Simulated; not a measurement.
Reactions of `C[CH2][AlH][CH3]`.

Isolated molecules relaxed with PBE0-D4/def2-TZVP; ΔE leaves out vibrations. CCSD(T)/CBS is the MP2 limit (def2-TZVPP, def2-QZVPP) plus CCSD(T) − MP2 in def2-TZVPP, frozen cores. This one scheme is used for every species, atoms too. Open shells (•) are unrestricted, without spin–orbit coupling. Spin–orbit coupling would lower the free atoms: a little for F. Elements past krypton have def2 core potentials. Bonds to Sn are less sure, by a few kJ/mol each and by 10 to 20 or more in all where they break to atoms, as the def2 sets lack core-valence functions. Each species was taken in one conformer, which may not be the lowest.

(1) Order these by ΔE at CCSD(T)/CBS, lowest first. (Estimate.)
A. `C[CH2][AlH][CH3]` + `OB(F)F` → `CCOB(F)F` + `[CH3][AlH2]`
B. `C[CH2][AlH][CH3]` + `C=N[SiH2]N` → `C=N[SiH2]NC` + `[CH3][AlH][CH3]`
C. `C[CH2][AlH][CH3]` + F• → `C[CH2][Al][CH3]`• + H–F
D. `C[CH2][AlH][CH3]` + `[CH3]`• → `C[CH2][Al][CH3]`• + CH₄
E. `C[CH2][AlH][CH3]` + H–F → `[CH3][AlH][CH2]F` + CH₄
F. `C[CH2][AlH][CH3]` + `B[SiH2]O[SiH2]F` → `[BH2][Al]([CH3])[CH2]C` + `F[SiH2]O[SiH3]`
G. `C[CH2][AlH][CH3]` + `[SH][Sn][Cl]` → `C[S][Sn][Cl]` + `[CH3][AlH][CH3]`

Largest T1 diagnostic: 0.015, for `C[S][Sn][Cl]`.

Answers

(1) C (-222.1 kJ/mol), D (-98.5 kJ/mol), G (-5.4 kJ/mol), F (+6.8 kJ/mol), B (+22.4 kJ/mol), E (+57.2 kJ/mol), A (+67.0 kJ/mol).

Wall-clock times of runs on species here (2 to 15 atoms): PBE0-D4/def2-TZVPP single point (17 runs), 0.15 to 7.5 s each; PBE0-D4/def2-TZVP vibrational analysis (13 runs), 1.2 s to 4.2 min each. They ran on 2 to 4 threads of various AMD EPYC, Arm Neoverse and Intel Xeon processors (where recorded). Some hosts were shared, and the program was a development build.
